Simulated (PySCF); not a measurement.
Highest harmonic wavenumber (cm⁻¹) of eight molecules of H, C, N, O, S and their like: PBE-D3(BJ) beside B3LYP-D3(BJ), computed with PySCF for isolated molecules in the bases named; differences from unrounded values. The eight are the first of their class met in an unordered collection, after screening for sound electronic states; none was chosen by its value. Each level has its own optimised geometry.

```csv
molecule,basis,B3LYP-D3(BJ),PBE-D3(BJ),difference
"sulfuric acid (H2O4S), SMILES O=S(=O)(O)O",def2-SVP,3759,3648,-111
"sulfur trioxide (O₃S), SMILES O=S(=O)=O",def2-TZVP,1400,1345,-54
"COS, SMILES O=C=S",def2-TZVP,2115,2065,-50
"C₂H₆O, SMILES COC",def2-TZVP,3114,3051,-63
"2,3-dihydro-1,4-oxaselenine (C4H6OSe), SMILES C1=C[Se]CCO1",def2-SVP,3220,3157,-63
"trans-(1R,2R)-2-methoxycyclopropan-1-ol (C4H8O2), SMILES CO[C@@H]1C[C@H]1O",def2-SVP,3805,3693,-112
"thiolane (C₄H₈S), SMILES C1CCSC1",def2-SVP,3119,3055,-64
"C4H6OSe, SMILES C=C=COC[SeH]",def2-SVP,3176,3111,-65
```

PBE-D3(BJ) lies below B3LYP-D3(BJ) in 8 and above it in 0 of the eight; the mean signed difference is -73 and the largest -112 cm⁻¹.
